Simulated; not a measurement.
Start from `C[S][Ge]([F])([F])[F]` and change one element to get `C[O][Ge]([F])([F])[F]`.

PBE0-D4/def2-TZVP geometries, multiplicity 1. Each molecule was computed in one conformer, which needn't be the lowest.

Scalar relativity is left out up to krypton.

| property | `C[S][Ge]([F])([F])[F]` |
| --- | --- |
| HOMO–LUMO gap (B3LYP/def2-TZVPP) / eV | 6.36 |
| HOMO–LUMO gap (PBE/def2-TZVPP) / eV | 4.60 |
| HOMO energy (PBE0/def2-TZVPP) / eV | -8.14 |
| HOMO–LUMO gap (ωB97M-V/def2-TZVPP) / eV | 11.21 |
| LUMO energy (PBE0/def2-TZVPP) / eV | -1.20 |
| HOMO–LUMO gap (PBE0/def2-TZVPP) / eV | 6.95 |

(1) Give the same properties after the change, and the shifts. (An estimate is asked.)

Results:

(1) The calculation gave: 
| property | `C[O][Ge]([F])([F])[F]` | shift |
| --- | --- | --- |
| HOMO–LUMO gap (B3LYP/def2-TZVPP) / eV | 7.70 | 1.34 |
| HOMO–LUMO gap (PBE/def2-TZVPP) / eV | 5.51 | 0.91 |
| HOMO energy (PBE0/def2-TZVPP) / eV | -9.39 | -1.25 |
| HOMO–LUMO gap (ωB97M-V/def2-TZVPP) / eV | 12.88 | 1.67 |
| LUMO energy (PBE0/def2-TZVPP) / eV | -1.03 | 0.17 |
| HOMO–LUMO gap (PBE0/def2-TZVPP) / eV | 8.35 | 1.40 |

With PBE0 the HOMO falls by 1.25 eV and the LUMO rises by 0.17 eV, so the gap widens by about 1.42 eV. PBE moves the HOMO by -0.85 eV and ωB97M-V by -1.46 eV.

Positive LUMOs are unbound, so they and the gaps depend on the basis.

B3LYP here is the variant with VWN-RPA as its local correlation; programs differ in this.

Wall-clock times of runs on species here (9 atoms): PBE0-D4/def2-TZVPP single point (2 runs), 3.5 to 24 s each on 2 to 4 threads; PBE0-D4/def2-TZVP vibrational analysis, 2.6 min on 4 threads. The processor was Arm Neoverse V2 (where recorded). Some hosts were shared with other jobs. The program was a development build.
